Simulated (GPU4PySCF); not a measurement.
Si(Ph)(OMe)3 (C9H14O3Si), SMILES CO[Si](OC)(OC)c1ccccc1.

Geometry optimised at ωB97X-D3(BJ)/def2-TZVP. The isomer is the one that the SMILES or the coordinates give; other isomers of the formula were not compared. The values are those of a single conformer.

Two levels are set side by side: PBE/def2-TZVPD (GPU4PySCF) and ωB97M-V/def2-TZVPD (GPU4PySCF). Same geometry, gas phase. Differences are taken from unrounded values.

```tsv
quantity	ωB97M-V
orbital gap (eV)	10.33
highest occupied level (eV)	-9.46
lowest empty level (eV)	0.87
dipole moment (D)	1.24
mean polarisability (bohr³)	138.9
```

Question: What does PBE give, and how far is it from ωB97M-V? (Estimate from the structure and the level; the computed values follow.)

Answer: 
| quantity | PBE | PBE minus ωB97M-V |
|---|---|---|
| orbital gap (eV) | 4.75 | -5.58 |
| highest occupied level (eV) | -6.30 | 3.16 |
| lowest empty level (eV) | -1.55 | -2.41 |
| dipole moment (D) | 1.16 | -0.08 |
| mean polarisability (bohr³) | 144.1 | 5.2 |

Without exact exchange PBE keeps part of each electron's self-repulsion, which lifts occupied levels and narrows the gap. Loosely held outer electrons make PBE densities more polarisable. Differences between two approximate levels are no errors against the true value.
